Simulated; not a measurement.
Results of a calculation; reference values are marked as such.
Ac20+, 69 electrons, occupied as [Xe] 4f14 5d1 (the NIST ground configuration).

Level of theory: Dirac Kohn-Sham, BLYP, spin-unpolarised, spherical densities, finite nucleus; open shells fill j = l - 1/2 first; Fermi nuclear charge, rms radius 5.6697 fm (a radial shooting solver on a logarithmic mesh with Libxc functionals).

Energy parts (eV):
part                       energy
total                  -697539.84
kinetic                 839824.46
electron-nucleus      -1756827.29
Hartree                 231302.84
exchange-correlation    -11839.86

Orbitals (lengths in bohr, moments of r in powers of bohr):
| orbital | occ. | eigenvalue (eV) | <1/r> |
|---|---|---|---|
| 1s1/2 | 2 | -107209.9 | 115.6 |
| 2s1/2 | 2 | -20133.23 | 29.03 |
| 2p1/2 | 2 | -19426.08 | 29.01 |
| 2p3/2 | 4 | -16175.10 | 21.93 |
| 3s1/2 | 2 | -5342.408 | 10.61 |
| 3p1/2 | 2 | -5017.961 | 10.52 |
| 3p3/2 | 4 | -4274.651 | 8.656 |
| 3d3/2 | 4 | -3749.146 | 8.561 |
| 3d5/2 | 6 | -3595.572 | 8.171 |
| 4s1/2 | 2 | -1642.722 | 4.551 |
| 4p1/2 | 2 | -1497.196 | 4.446 |
| 4p3/2 | 4 | -1305.226 | 3.805 |
| 4d3/2 | 4 | -1069.924 | 3.626 |
| 4d5/2 | 6 | -1034.070 | 3.491 |
| 4f5/2 | 6 | -725.4107 | 3.223 |
| 4f7/2 | 8 | -716.2224 | 3.173 |
| 5s1/2 | 2 | -657.1761 | 2.093 |
| 5p1/2 | 2 | -599.1521 | 2.003 |
| 5p3/2 | 4 | -548.3044 | 1.789 |
| 5d3/2 | 1 | -458.1561 | 1.636 |
| 5d5/2 | 0 | -449.2314 | 1.594 |

The highest occupied level is 5d3/2 at -458.16 eV. The density falls to 0.001 e/bohr^3 at r = 1.74 bohr. The electron density at the nucleus is 4.848e+06 e/bohr^3. Summed over all electrons, <r^2> = 11.03 bohr^2, which gives a Langevin (diamagnetic) susceptibility term of -8.73 x 10^-6 cm^3/mol.

Cost: the run behind this took 0.17 s of wall time on one thread (processor not recorded).
